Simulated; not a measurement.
Reactions of CH5F3Si2 (`F[SiH2]C[SiH](F)F`).

Calculated with an electronic-structure code (gas phase, PBE0-D4/def2-TZVP geometries, no zero-point term in ΔE). CCSD(T)/CBS is the MP2 limit (def2-TZVPP, def2-QZVPP) plus CCSD(T) − MP2 in def2-TZVPP, frozen cores. This one scheme is used for every species. DFT in def2-TZVPP. def2 core potentials past Kr. For I, Sn outer-core shells are correlated without core-valence functions, which leaves a few kJ/mol of doubt a bond. One conformer a species, not always the lowest.

```tsv
reaction	MP2/CBS(def2) (kJ/mol)	CCSD/CBS(def2) (kJ/mol)	r2SCAN-D4 (kJ/mol)	CCSD(T)/CBS(def2) (kJ/mol)
`F[SiH2]C[SiH](F)F` + `FC1CCOC1` → `F[SiH2]C[SiH2]F` + `F[C@H]1COC[C@@H]1F`	251	241	234	240
`F[SiH2]C[SiH](F)F` + `O[SiH2]F` → `F[SiH2]O[SiH2]F` + `C[SiH](F)F`	-119	-122	-117	-119
`F[SiH2]C[SiH](F)F` + `BC[SiH3]` → `BC[SiH2]F` + `F[SiH](F)C[SiH3]`	2	2	3	2
`F[SiH2]C[SiH](F)F` + `CSS` → `CS[SiH](F)F` + `F[SiH2]CS`	-16	-15	-12	-15
`F[SiH2]C[SiH](F)F` + `CC(=O)O[SiH2]F` → `CC(=O)O[SiH](F)F` + `F[SiH2]C[SiH2]F`	3	1	2	2
`F[SiH2]C[SiH](F)F` + `[CH2]1[S][SnH2]1` → `F[SiH2][SnH]1[CH2][S]1` + `C[SiH](F)F`	-26	-21	-24	-22
`F[SiH2]C[SiH](F)F` + `S[SiH](Cl)Cl` → `F[SiH](F)S[SiH](Cl)Cl` + `C[SiH2]F`	-53	-46	-52	-48
`F[SiH2]C[SiH](F)F` + `[SiH3]OCI` → `F[SiH2]OCI` + `F[SiH](F)C[SiH3]`	-13	-14	-14	-14
`F[SiH2]C[SiH](F)F` + H₂O → `O[SiH2]F` + `C[SiH](F)F`	-101	-103	-104	-100
`F[SiH2]C[SiH](F)F` + `CF` → `C[SiH](F)F` + `FC[SiH2]F`	33	30	27	31
```

Largest T1 diagnostic: 0.014, for `F[SiH2][SnH]1[CH2][S]1`.

Wall-clock times of runs on species here (3 to 13 atoms): PBE0-D4/def2-TZVPP single point (25 runs), 0.2 to 7 s each on 2 to 4 threads, plus one NVIDIA H100 GPU for 2 of the runs; PBE0-D4/def2-TZVP vibrational analysis (22 runs), 0.8 s to 5.5 min each on 2 to 4 threads, plus one NVIDIA H100 GPU for 2 of the runs. They ran on various AMD EPYC, Arm Neoverse and Intel Xeon processors (where recorded). Some hosts and some GPUs were shared, and the program was a development build.
